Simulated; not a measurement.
Results of a calculation; reference values are marked as such.
All-electron atom: the astatine ion At3+ in [Hg] 6p2.

Level of theory: Dirac Kohn-Sham, LB94 model potential, spin-unpolarised, spherical densities, finite nucleus; open shells fill j = l - 1/2 first; Fermi nuclear charge, rms radius 5.5391 fm (a radial shooting solver on a logarithmic mesh with Libxc functionals).

Energy parts (eV):
kinetic: 737230.21
electron-nucleus: -1585985.00
Hartree: 236441.65
(The LB94 potential has no energy functional, so no total or exchange-correlation energy is given.)

Orbitals (lengths in bohr, moments of r in powers of bohr; <r^-3> diverges for s and p1/2; r(max) is where P^2 peaks):
[
 {"orbital": "1s1/2", "occ.": "2", "eigenvalue (eV)": "-96007.75", "r(max)": "0.009295", "<r^-3>": "-", "<r^4>": "2.941e-07", "small-component weight": "1.06e-01"},
 {"orbital": "2s1/2", "occ.": "2", "eigenvalue (eV)": "-17438.61", "r(max)": "0.05450", "<r^-3>": "-", "<r^4>": "0.00004140", "small-component weight": "2.47e-02"},
 {"orbital": "2p1/2", "occ.": "2", "eigenvalue (eV)": "-16794.05", "r(max)": "0.03956", "<r^-3>": "-", "<r^4>": "0.00002411", "small-component weight": "2.48e-02"},
 {"orbital": "2p3/2", "occ.": "4", "eigenvalue (eV)": "-14174.91", "r(max)": "0.04766", "<r^-3>": "26720", "<r^4>": "0.00004070", "small-component weight": "2.16e-02"},
 {"orbital": "3s1/2", "occ.": "2", "eigenvalue (eV)": "-4289.162", "r(max)": "0.1535", "<r^-3>": "-", "<r^4>": "0.001484", "small-component weight": "8.35e-03"},
 {"orbital": "3p1/2", "occ.": "2", "eigenvalue (eV)": "-3991.805", "r(max)": "0.1426", "<r^-3>": "-", "<r^4>": "0.001274", "small-component weight": "8.32e-03"},
 {"orbital": "3p3/2", "occ.": "4", "eigenvalue (eV)": "-3402.043", "r(max)": "0.1588", "<r^-3>": "6400", "<r^4>": "0.001867", "small-component weight": "7.38e-03"},
 {"orbital": "3d3/2", "occ.": "4", "eigenvalue (eV)": "-2910.543", "r(max)": "0.1229", "<r^-3>": "1131", "<r^4>": "0.001210", "small-component weight": "7.27e-03"},
 {"orbital": "3d5/2", "occ.": "6", "eigenvalue (eV)": "-2786.311", "r(max)": "0.1273", "<r^-3>": "906.9", "<r^4>": "0.001354", "small-component weight": "7.03e-03"},
 {"orbital": "4s1/2", "occ.": "2", "eigenvalue (eV)": "-1037.834", "r(max)": "0.3441", "<r^-3>": "-", "<r^4>": "0.03202", "small-component weight": "2.90e-03"},
 {"orbital": "4p1/2", "occ.": "2", "eigenvalue (eV)": "-906.9315", "r(max)": "0.3408", "<r^-3>": "-", "<r^4>": "0.03328", "small-component weight": "2.82e-03"},
 {"orbital": "4p3/2", "occ.": "4", "eigenvalue (eV)": "-760.6683", "r(max)": "0.3737", "<r^-3>": "1592", "<r^4>": "0.04765", "small-component weight": "2.45e-03"},
 {"orbital": "4d3/2", "occ.": "4", "eigenvalue (eV)": "-546.2231", "r(max)": "0.3636", "<r^-3>": "259.5", "<r^4>": "0.05308", "small-component weight": "2.26e-03"},
 {"orbital": "4d5/2", "occ.": "6", "eigenvalue (eV)": "-518.8616", "r(max)": "0.3735", "<r^-3>": "202.8", "<r^4>": "0.05889", "small-component weight": "2.16e-03"},
 {"orbital": "4f5/2", "occ.": "6", "eigenvalue (eV)": "-239.5743", "r(max)": "0.3251", "<r^-3>": "47.00", "<r^4>": "0.07694", "small-component weight": "1.82e-03"},
 {"orbital": "4f7/2", "occ.": "8", "eigenvalue (eV)": "-232.9936", "r(max)": "0.3297", "<r^-3>": "44.37", "<r^4>": "0.08122", "small-component weight": "1.79e-03"},
 {"orbital": "5s1/2", "occ.": "2", "eigenvalue (eV)": "-223.6628", "r(max)": "0.7334", "<r^-3>": "-", "<r^4>": "0.6816", "small-component weight": "8.55e-04"},
 {"orbital": "5p1/2", "occ.": "2", "eigenvalue (eV)": "-176.4827", "r(max)": "0.7631", "<r^-3>": "-", "<r^4>": "0.8785", "small-component weight": "7.67e-04"},
 {"orbital": "5p3/2", "occ.": "4", "eigenvalue (eV)": "-145.8095", "r(max)": "0.8398", "<r^-3>": "328.1", "<r^4>": "1.313", "small-component weight": "6.38e-04"},
 {"orbital": "5d3/2", "occ.": "4", "eigenvalue (eV)": "-78.4871", "r(max)": "0.9484", "<r^-3>": "39.18", "<r^4>": "2.942", "small-component weight": "4.51e-04"},
 {"orbital": "5d5/2", "occ.": "6", "eigenvalue (eV)": "-74.4509", "r(max)": "0.9769", "<r^-3>": "29.89", "<r^4>": "3.350", "small-component weight": "4.24e-04"},
 {"orbital": "6s1/2", "occ.": "2", "eigenvalue (eV)": "-53.7461", "r(max)": "1.663", "<r^-3>": "-", "<r^4>": "20.10", "small-component weight": "1.79e-04"},
 {"orbital": "6p1/2", "occ.": "2", "eigenvalue (eV)": "-41.7558", "r(max)": "1.861", "<r^-3>": "-", "<r^4>": "33.94", "small-component weight": "1.39e-04"},
 {"orbital": "6p3/2", "occ.": "0", "eigenvalue (eV)": "-37.2729", "r(max)": "2.068", "<r^-3>": "47.98", "<r^4>": "49.62", "small-component weight": "1.14e-04"}
]

The highest occupied level is 6p1/2 at -41.756 eV. For comparison, the ionisation energy in NIST's Atomic Spectra Database is 39.650 eV (semi-empirical). In exact Kohn-Sham theory the highest level is minus the ionisation energy, but local and semilocal functionals leave it too shallow, through self-interaction and a potential that decays too fast; potentials with the right tail come closer. Summed over all electrons, <r^2> = 44.71 bohr^2, which gives a Langevin (diamagnetic) susceptibility term of -35.4 x 10^-6 cm^3/mol. The density falls to 0.001 e/bohr^3 at r = 3.61 bohr.

Beside tabulated values, note that spin-unpolarised runs miss the spin-polarisation part of the exchange energy of open shells.

Cost: the calculation behind this took 0.29 s (wall time) on one thread (processor not recorded).
